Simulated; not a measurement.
Reactions of `CN[SiH](N)[SiH3]`.

Gas-phase electronic energies from the program, PBE0-D4/def2-TZVP geometries. CCSD(T)/CBS is the MP2 limit (def2-TZVPP, def2-QZVPP) plus CCSD(T) − MP2 in def2-TZVPP, frozen cores. This one scheme is used for every species. For Sc, Ti outer-core shells are correlated without core-valence functions, which leaves a few kJ/mol of doubt a bond. Scalar relativity is left out up to krypton. One conformer a species, not always the lowest.

(1) Order these by ΔE at CCSD(T)/CBS, lowest first. (Best estimate.)
A. `CN[SiH](N)[SiH3]` + `C=C(S)Cl` → `C=C(Cl)S[SiH3]` + `CN[SiH2]N`
B. `CN[SiH](N)[SiH3]` + `CC(N)O` → `CC(O)N[SiH3]` + `CN[SiH2]N`
C. `CN[SiH](N)[SiH3]` + `[SH][Ti]([Cl])([Cl])[Cl]` → `C[S][Ti]([Cl])([Cl])[Cl]` + `N[SiH](N)[SiH3]`
D. `CN[SiH](N)[SiH3]` + `[NH2][Sc]([OH])[O][SiH3]` → `[NH2][Sc]([O][SiH3])[O][SiH3]` + `CN[SiH2]N`
E. `CN[SiH](N)[SiH3]` + `C=N` → `C=N[SiH](N)[SiH3]` + CH₃NH₂

Largest T1 diagnostic: 0.026, for `[SH][Ti]([Cl])([Cl])[Cl]`, so its coupled-cluster energy is less sure.

Answers

(1) D (-1.25 eV), A (-0.65 eV), B (-0.54 eV), C (-0.41 eV), E (+0.14 eV).

Wall times of runs on species here: PBE0-D4/def2-TZVP vibrational analysis (10 runs), 11 s to 3.7 min each. They ran on 2 to 8 threads of various AMD EPYC and Arm Neoverse processors (where recorded), plus one NVIDIA H100 GPU for 2 of the runs. Some shared hosts and GPUs; development build.
